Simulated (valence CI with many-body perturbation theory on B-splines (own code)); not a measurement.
# At³⁴⁺: calculated level list

Level of theory: relativistic CI+MBPT: five valence electrons over a frozen Dirac-Fock core [Kr] 4d10, a basis of 7 s, 7 p, 7 d, 7 f, 4 g, 2 h functions for each j, with the one-electron correlation potential Σ1, the two-electron term Σ2, the three-electron term Σ3, Breit, model QED; selected CI, second order for the rest, scaled by the run's own slope (own B-spline code, finite nucleus).

The last digits are not significant, and no measured levels were compared; by estimate large intervals hold to a few tenths of a per cent, small ones and those within an open d or f shell to about a per cent. Among the levels kept, up to 960 cm⁻¹ of a level comes from second order outside the variational space, and about a tenth of that is noise between levels of different J, which matters for small intervals. Only levels of the ground parity were solved; by the run's estimate the other parity begins above the list, which can be wrong where configurations are misplaced.

Levels 91 to 135 of 194, with energies above the lowest level, (4f5/2^5) J=5/2. "Leading %" is the weight of the configuration and term that name the level; weights of strongly mixed levels are sums over their largest components and can fall short. In the jj column 3d3/2^4 stands for four electrons in 3d with j = 3/2. Lifetimes count E1, E2, E3, M1 and M2 decay at the calculated energies, and are blank where another channel may lead or the interval is too uncertain; long ones can be off by a factor of two.

| No. | Configuration | Term | J | E (cm⁻¹) | Leading % | Second component | Lifetime | g | Leading jj |
| --- | --- | --- | --- | --- | --- | --- | --- | --- | --- |
| 91 | 4f5 | 2F° | 7/2 | 256580 | 40 | 20 % 4f5 4F° | 170 μs | 1.092 | 4f5/2^2 4f7/2^3 (67 %) |
| 92 | 4f5 | 4K° | 13/2 | 258990 | 35 | 23 % 4f5 4I° | 116 μs | 1.046 | 4f5/2^2 4f7/2^3 (68 %) |
| 93 | 4f5 | 2I° | 11/2 | 262240 | 37 | 35 % 4f5 2H° | 223 μs | 1.037 | 4f5/2^2 4f7/2^3 (73 %) |
| 94 | 4f5 | 4K° | 15/2 | 263160 | 49 | 16 % 4f5 2L° | 92.6 μs | 1.076 | 4f5/2^2 4f7/2^3 (58 %) |
| 95 | 4f5 | 4H° | 11/2 | 264670 | 32 | 27 % 4f5 2H° | 116 μs | 1.075 | 4f5/2^2 4f7/2^3 (51 %) |
| 96 | 4f5 | 2L° | 17/2 | 265550 | 89 | 5 % 4f5 4K° | 252 μs | 1.056 | 4f5/2^2 4f7/2^3 (78 %) |
| 97 | 4f5 | 4H° | 9/2 | 268130 | 31 | 25 % 4f5 4G° | 106 μs | 1.035 | 4f5/2^3 4f7/2^2 (46 %) |
| 98 | 4f5 | 2F° | 5/2 | 268770 | 25 | 24 % 4f5 2D° | 121 μs | 1.069 | 4f5/2^2 4f7/2^3 (56 %) |
| 99 | 4f5 | 2F° | 5/2 | 269650 | 38 | 33 % 4f5 2D° | 160 μs | 1.035 | 4f5/2^2 4f7/2^3 (76 %) |
| 100 | 4f5 | 4H° | 13/2 | 269660 | 31 | 22 % 4f5 2K° | 55.5 μs | 1.076 | 4f5/2 4f7/2^4 (55 %) |
| 101 | 4f5 | 4D° | 1/2 | 271540 | 63 | 18 % 4f5 4P° | 89.6 μs | 0.569 | 4f5/2^2 4f7/2^3 (46 %) |
| 102 | 4f5 | 2H° | 9/2 | 272020 | 25 | 21 % 4f5 4I° | 113 μs | 0.985 | 4f5/2^3 4f7/2^2 (53 %) |
| 103 | 4f5 | 2I° | 13/2 | 276840 | 61 | 14 % 4f5 4H° | 228 μs | 1.073 | 4f5/2^2 4f7/2^3 (50 %) |
| 104 | 4f5 | 4F° | 3/2 | 278320 | 25 | 22 % 4f5 4D° | 130 μs | 1.074 | 4f5/2^2 4f7/2^3 (53 %) |
| 105 | 4f5 | 2H° | 9/2 | 278790 | 52 | 21 % 4f5 4H° | 97.3 μs | 0.967 | 4f5/2^2 4f7/2^3 (71 %) |
| 106 | 4f5 | 4D° | 7/2 | 279550 | 30 | 26 % 4f5 4G° | 109 μs | 1.126 | 4f5/2^2 4f7/2^3 (64 %) |
| 107 | 4f5 | 2I° | 11/2 | 280270 | 36 | 21 % 4f5 4G° |  | 1.072 | 4f5/2^2 4f7/2^3 (46 %) |
| 108 | 4f5 | 4K° | 17/2 | 280310 | 39 | 30 % 4f5 2L° | 94.6 μs | 1.091 | 4f5/2 4f7/2^4 (83 %) |
| 109 | 4f5 | 4P° | 1/2 | 282070 | 45 | 35 % 4f5 4D° | 96.1 μs | 1.302 | 4f5/2 4f7/2^4 (44 %) |
| 110 | 4f5 | 4D° | 5/2 | 283400 | 29 | 25 % 4f5 4F° | 115 μs | 1.181 | 4f5/2^3 4f7/2^2 (54 %) |
| 111 | 4f5 | 4G° | 11/2 | 285890 | 20 | 18 % 4f5 2H° |  | 1.051 | 4f5/2^2 4f7/2^3 (42 %) |
| 112 | 4f5 | 2G° | 7/2 | 286630 | 24 | 21 % 4f5 4G° | 57.4 μs | 1.032 | 4f5/2 4f7/2^4 (57 %) |
| 113 | 4f5 | 2F° | 7/2 | 289450 | 28 | 22 % 4f5 4F° | 95.7 μs | 1.064 | 4f5/2^2 4f7/2^3 (45 %) |
| 114 | 4f5 | 2K° | 15/2 | 289820 | 76 | 11 % 4f5 2L° | 146 μs | 1.060 | 4f5/2^2 4f7/2^3 (73 %) |
| 115 | 4f5 | 2M° | 19/2 | 289970 | 54 | 27 % 4f5 4L° | 98.2 μs | 1.063 | 4f5/2 4f7/2^4 (94 %) |
| 116 | 4f5 | 4H° | 9/2 | 291200 | 21 | 20 % 4f5 2H° | 61.2 μs | 1.075 | 4f5/2 4f7/2^4 (52 %) |
| 117 | 4f5 | 4H° | 13/2 | 293000 | 33 | 32 % 4f5 2K° | 78.7 μs | 1.066 | 4f5/2^2 4f7/2^3 (74 %) |
| 118 | 4f5 | 4H° | 7/2 | 293100 | 27 | 22 % 4f5 4F° | 87.5 μs | 1.047 | 4f5/2^2 4f7/2^3 (44 %) |
| 119 | 4f5 | 2N° | 21/2 | 293140 | 55 | 28 % 4f5 2O° | 91.8 μs | 1.034 | 4f5/2 4f7/2^4 (92 %) |
| 120 | 4f5 | 4F° | 5/2 | 295050 | 32 | 27 % 4f5 2D° | 59.4 μs | 1.190 | 4f5/2 4f7/2^4 (68 %) |
| 121 | 4f5 | 2D° | 3/2 | 298300 | 38 | 20 % 4f5 4D° | 200 μs | 1.014 | 4f5/2^2 4f7/2^3 (63 %) |
| 122 | 4f5 | 2G° | 9/2 | 298410 | 32 | 30 % 4f5 2H° | 236 μs | 1.031 | 4f5/2^3 4f7/2^2 (57 %) |
| 123 | 4f5 | 2M° | 17/2 | 300550 | 61 | 32 % 4f5 4K° | 188 μs | 1.024 | 4f5/2^2 4f7/2^3 (80 %) |
| 124 | 4f5 | 2H° | 11/2 | 304330 | 28 | 26 % 4f5 2I° |  | 1.053 | 4f5/2 4f7/2^4 (45 %) |
| 125 | 4f5 | 2P° | 1/2 | 306580 | 70 | 21 % 4f5 4D° | 93.4 μs | 0.689 | 4f5/2^2 4f7/2^3 (70 %) |
| 126 | 4f5 | 2G° | 9/2 | 307180 | 43 | 24 % 4f5 4G° | 87.8 μs | 1.078 | 4f5/2^2 4f7/2^3 (43 %) |
| 127 | 4f5 | 2F° | 7/2 | 307380 | 46 | 18 % 4f5 4F° | 147 μs | 1.113 | 4f5/2^2 4f7/2^3 (46 %) |
| 128 | 4f5 | 2I° | 13/2 | 309970 | 46 | 31 % 4f5 2K° | 140 μs | 1.052 | 4f5/2^2 4f7/2^3 (54 %) |
| 129 | 4f5 | 2M° | 19/2 | 312120 | 98 |  | 290 μs | 1.047 | 4f5/2^2 4f7/2^3 (94 %) |
| 130 | 4f5 | 2F° | 5/2 | 312490 | 40 | 21 % 4f5 4D° | 58.1 μs | 1.074 | 4f5/2 4f7/2^4 (45 %) |
| 131 | 4f5 | 2I° | 13/2 | 314250 | 48 | 26 % 4f5 2K° | 109 μs | 1.055 | 4f5/2 4f7/2^4 (50 %) |
| 132 | 4f5 | 2K° | 15/2 | 314500 | 58 | 24 % 4f5 2L° | 98.9 μs | 1.045 | 4f5/2 4f7/2^4 (74 %) |
| 133 | 4f5 | 2H° | 11/2 | 314710 | 40 | 19 % 4f5 2I° |  | 1.061 | 4f5/2^2 4f7/2^3 (58 %) |
| 134 | 4f5 | 4F° | 9/2 | 315990 | 53 | 21 % 4f5 4H° | 104 μs | 1.170 | 4f5/2^2 4f7/2^3 (78 %) |
| 135 | 4f5 | 2F° | 7/2 | 316480 | 50 | 27 % 4f5 2G° | 78.7 μs | 1.090 | 4f5/2 4f7/2^4 (71 %) |

Where two levels of one J and parity lie close, their mixing, g and order are uncertain.

Run time: the calculation behind this took 6.6 min (wall time) on one thread of Intel Xeon at 2.3 GHz. The host was shared with other jobs, which can slow a run.
